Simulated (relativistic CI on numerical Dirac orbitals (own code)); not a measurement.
U³⁵⁺: computed level list

Calculated at this level of theory: Dirac-Coulomb-Breit CI, separate exchange-only KLI orbitals for each configuration, a model potential for QED, unscaled Slater integrals (own radial code, finite nucleus).

Configurations in the expansion (outside the closed core [Ar] 3d10): 4s²4p⁶4d¹⁰4f¹¹, 4s²4p⁶4d¹⁰4f¹⁰5s, 4s²4p⁶4d⁹4f¹², 4s²4p⁶4d¹⁰4f⁹5s², 4s²4p⁶4d⁸4f¹³, 4s²4p⁶4d¹⁰4f¹⁰5p, 4s²4p⁵4d¹⁰4f¹², 4s²4p⁶4d¹⁰4f¹⁰5d, 4s4p⁶4d¹⁰4f¹², 4s²4p⁴4d¹⁰4f¹³, 4s²4p⁵4d⁹4f¹³, 4p⁶4d¹⁰4f¹³, 4s4p⁶4d⁹4f¹³, 4s4p⁶4d¹⁰4f¹¹5s, 4s4p⁵4d¹⁰4f¹³, 4s4p⁶4d¹⁰4f¹¹6s. Levels of other configurations are missing.

The lowest level is 4s²4p⁶4d¹⁰4f¹¹ ⁴I°15/2, with 84 % of that term; Hund's rules for 4s²4p⁶4d¹⁰4f¹¹ give ⁴I° with J = 15/2, in agreement.

| No. | Configuration | Term | J | E (eV) | % | Next component (%) | Landé g |
| --- | --- | --- | --- | --- | --- | --- | --- |
| 1 | 4s²4p⁶4d¹⁰4f¹¹ | ⁴I° | 15/2 | 0.0000 | 84 | 15 ²K° | 1.173 |
| 2 | 4s²4p⁶4d¹⁰4f¹¹ | ²G° | 9/2 | 4.3476 | 45 | 35 ⁴F° | 1.143 |
| 3 | 4s²4p⁶4d¹⁰4f¹¹ | ²H° | 11/2 | 5.7981 | 54 | 32 ⁴G° | 1.124 |
| 4 | 4s²4p⁶4d¹⁰4f¹¹ | ²P° | 3/2 | 6.9069 | 38 | 34 ²D° | 1.212 |
| 5 | 4s²4p⁶4d¹⁰4f¹¹ | ⁴I° | 13/2 | 10.6638 | 95 | 4 ²K° | 1.094 |
| 6 | 4s²4p⁶4d¹⁰4f¹¹ | ²D° | 5/2 | 11.7064 | 57 | 22 ⁴F° | 1.143 |
| 7 | 4s²4p⁶4d¹⁰4f¹¹ | ²F° | 7/2 | 14.1820 | 39 | 23 ⁴F° | 1.159 |
| 8 | 4s²4p⁶4d¹⁰4f¹¹ | ²H° | 9/2 | 14.5534 | 37 | 35 ⁴F° | 1.016 |
| 9 | 4s²4p⁶4d¹⁰4f¹¹ | ⁴G° | 11/2 | 15.7472 | 47 | 35 ⁴I° | 1.127 |
| 10 | 4s²4p⁶4d¹⁰4f¹¹ | ⁴F° | 7/2 | 16.2176 | 52 | 36 ²G° | 1.086 |
| 11 | 4s²4p⁶4d¹⁰4f¹¹ | ⁴S° | 3/2 | 16.7000 | 49 | 24 ²D° | 1.299 |
| 12 | 4s²4p⁶4d¹⁰4f¹¹ | ²K° | 15/2 | 17.3976 | 68 | 17 ²L° | 1.060 |
| 13 | 4s²4p⁶4d¹⁰4f¹¹ | ⁴G° | 9/2 | 18.6305 | 68 | 16 ⁴F° | 1.163 |
| 14 | 4s²4p⁶4d¹⁰4f¹¹ | ²D° | 5/2 | 19.7726 | 47 | 29 ⁴F° | 1.160 |
| 15 | 4s²4p⁶4d¹⁰4f¹¹ | ²P° | 1/2 | 20.5381 | 82 | 17 ⁴D° | 0.543 |
| 16 | 4s²4p⁶4d¹⁰4f¹¹ | ²I° | 13/2 | 21.4268 | 57 | 43 ²K° | 1.011 |
| 17 | 4s²4p⁶4d¹⁰4f¹¹ | ²H° | 11/2 | 22.4141 | 50 | 41 ²I° | 1.013 |
| 18 | 4s²4p⁶4d¹⁰4f¹¹ | ⁴D° | 3/2 | 22.6490 | 36 | 32 ²D° | 0.979 |
| 19 | 4s²4p⁶4d¹⁰4f¹¹ | ⁴G° | 5/2 | 23.0658 | 41 | 28 ²F° | 0.859 |
| 20 | 4s²4p⁶4d¹⁰4f¹¹ | ⁴D° | 7/2 | 23.0781 | 69 | 11 ⁴G° | 1.300 |
| 21 | 4s²4p⁶4d¹⁰4f¹¹ | ²L° | 17/2 | 23.4232 | 100 |  | 1.053 |
| 22 | 4s²4p⁶4d¹⁰4f¹¹ | ⁴I° | 11/2 | 24.0500 | 48 | 26 ²H° | 1.033 |
| 23 | 4s²4p⁶4d¹⁰4f¹¹ | ⁴I° | 9/2 | 25.7069 | 41 | 20 ⁴G° | 0.960 |
| 24 | 4s²4p⁶4d¹⁰4f¹¹ | ²H° | 9/2 | 27.6283 | 64 | 30 ²G° | 0.966 |
| 25 | 4s²4p⁶4d¹⁰4f¹¹ | ²G° | 7/2 | 28.9258 | 54 | 33 ⁴G° | 0.962 |
| 26 | 4s²4p⁶4d¹⁰4f¹¹ | ²D° | 5/2 | 29.5257 | 41 | 40 ⁴F° | 1.027 |
| 27 | 4s²4p⁶4d¹⁰4f¹¹ | ²P° | 3/2 | 30.0342 | 29 | 25 ⁴F° | 1.117 |
| 28 | 4s²4p⁶4d¹⁰4f¹¹ | ²K° | 13/2 | 30.9498 | 53 | 43 ²I° | 0.997 |
| 29 | 4s²4p⁶4d¹⁰4f¹¹ | ²G° | 7/2 | 33.4494 | 74 | 16 ⁴G° | 0.929 |
| 30 | 4s²4p⁶4d¹⁰4f¹¹ | ²D° | 3/2 | 33.8417 | 40 | 26 ⁴D° | 0.998 |

Energies count from the lowest computed level; ° marks odd parity.

The mean weight of the leading LS term, summed over parents, in these 30 levels is 55 %, and that of the leading jj configuration (from the same eigenvectors) 90 %, so the LS labels are nominal.

At this charge energies of transitions that change n are usually good to better than 1 %, and those within a shell (Δn = 0) to a few per cent. Terms inside the open d or f shell come out too wide with unscaled integrals, by 10 to 20 % near the neutral atom and by less at high charge.

LS names give the leading component of a level, which can be under half, so a name can repeat, a term be missing and a line seem to break the LS rules.

Time and hardware: the run behind this took 4.1 s of wall time on one thread (processor not recorded).
